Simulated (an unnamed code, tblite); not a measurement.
Spin states of [Ni(NCS)(NH3)5]+ (CH₁₅N₆NiS⁺), formally d⁸, each relaxed with PBE-D4/def2-SVP in the unnamed code. Electronic energies in the gas phase.

The 6-31G sets use Cartesian d functions. The xTB rows come from tblite. B3LYP takes the VWN-RPA correlation. In the singlet geometry the species has come apart into loosely held pieces.

Singlet geometry:

```tsv
atom	x (Å)	y (Å)	z (Å)
Ni1	-0.129	0.279	-0.805
N2	-1.866	-0.234	-1.084
C3	-2.808	-0.908	-0.738
S4	-4.085	-1.789	-0.327
N5	1.692	0.855	-0.487
H6	2.325	0.052	-0.335
H7	1.763	1.466	0.394
H8	2.131	1.397	-1.246
N9	-0.235	-0.509	0.929
H10	-0.467	-1.578	0.870
H11	-1.041	-0.095	1.426
H12	0.580	-0.389	1.548
N13	-0.155	0.995	-2.624
H14	-0.039	2.018	-2.710
H15	-1.109	0.773	-2.956
H16	0.505	0.560	-3.287
N17	1.882	2.517	1.846
H18	0.978	2.889	2.174
H19	2.448	3.352	1.629
H20	2.328	2.111	2.683
N21	-1.036	-3.173	0.803
H22	-2.038	-3.090	0.549
H23	-1.007	-3.725	1.672
H24	-0.617	-3.773	0.078
```

Triplet geometry:

Cartesian coordinates in Å:
```
Ni -0.135 0.069 0.025
N 0.409 -1.016 -1.676
C 1.520 -1.496 -1.749
S 3.021 -2.087 -1.740
N -0.845 1.209 1.696
H -0.206 1.959 2.001
H -1.019 0.647 2.543
H -1.740 1.683 1.503
N 1.820 -0.122 0.904
H 2.367 0.745 1.011
H 2.397 -0.723 0.273
H 1.874 -0.575 1.828
N -2.032 0.142 -1.014
H -2.856 -0.353 -0.643
H -1.698 -0.406 -1.825
H -2.396 1.030 -1.391
N -0.687 -1.842 0.830
H -0.583 -2.418 -0.022
H -1.640 -2.014 1.184
H -0.058 -2.272 1.524
N 0.516 1.771 -1.105
H 0.679 1.306 -2.013
H 1.416 2.207 -0.857
H -0.124 2.557 -1.289
```

Run but left out: HF/6-31G (singlet: restricted singlet, unstable in another Hartree–Fock run and untested here); HF/def2-SVP, MP2/def2-SVP (singlet: restricted singlet, unstable towards broken spin symmetry).

Only these spin states were relaxed. The singlet has fallen apart into loose fragments. The triplet has other bonds than the singlet, so the gap mixes isomer and spin.

(1) Estimate which spin state lies lowest at each of these levels, and by how much: GFN1-xTB; GFN2-xTB; LDA (SPW92)/def2-TZVP; PBE-D4/def2-TZVP; r2SCAN-D4/def2-TZVP; r2SCANh-D4/def2-TZVP; B3LYP-D4/6-31G; PBE0-D4/def2-TZVP.

Answers

(1) 
```json
{"level": "GFN1-xTB", "triplet − singlet (kJ/mol)": "12.5", "lowest of these": "singlet", "remarks": "–"}
{"level": "GFN2-xTB", "triplet − singlet (kJ/mol)": "-0.6", "lowest of these": "tie", "remarks": "–"}
{"level": "LDA (SPW92)/def2-TZVP", "triplet − singlet (kJ/mol)": "63.6", "lowest of these": "singlet", "remarks": "restricted SCF unstable in HF (singlet)"}
{"level": "PBE-D4/def2-TZVP", "triplet − singlet (kJ/mol)": "16.2", "lowest of these": "singlet", "remarks": "restricted SCF unstable in HF (singlet)"}
{"level": "r2SCAN-D4/def2-TZVP", "triplet − singlet (kJ/mol)": "-54.2", "lowest of these": "triplet", "remarks": "restricted SCF unstable in HF (singlet)"}
{"level": "r2SCANh-D4/def2-TZVP", "triplet − singlet (kJ/mol)": "-82.5", "lowest of these": "triplet", "remarks": "restricted SCF unstable in HF (singlet)"}
{"level": "B3LYP-D4/6-31G", "triplet − singlet (kJ/mol)": "-34.5", "lowest of these": "triplet", "remarks": "restricted SCF unstable in HF (singlet)"}
{"level": "PBE0-D4/def2-TZVP", "triplet − singlet (kJ/mol)": "-65.0", "lowest of these": "triplet", "remarks": "restricted SCF unstable in HF (singlet)"}
```

Change of the triplet − singlet gap on mixing in exact exchange, in kJ/mol: PBE to PBE0 (25 % exact exchange) -81.2; r2SCAN to r2SCANh (10 % exact exchange) -28.3. The xTB methods have no spin-polarisation term.

Run times (inputs of 24 atoms), wall time on 4 threads of Arm Neoverse V1: B3LYP-D4/6-31G single point in the unnamed code (2 runs), 4.6 to 11 s each on 4 threads; PBE-D4/def2-TZVP single point in the unnamed code (2 runs), 8.5 to 19 s each on 4 threads; PBE0-D4/def2-TZVP single point in the unnamed code (2 runs), 20 to 72 s each on 4 threads; r2SCANh-D4/def2-TZVP single point in the unnamed code (2 runs), 27 to 74 s each on 4 threads; PBE-D4/def2-SVP relaxation in the unnamed code (2 runs), 2.4 to 3.1 min each on 4 threads. Each time covers all that its run computed. The hosts were shared, and the unnamed code was a development build.
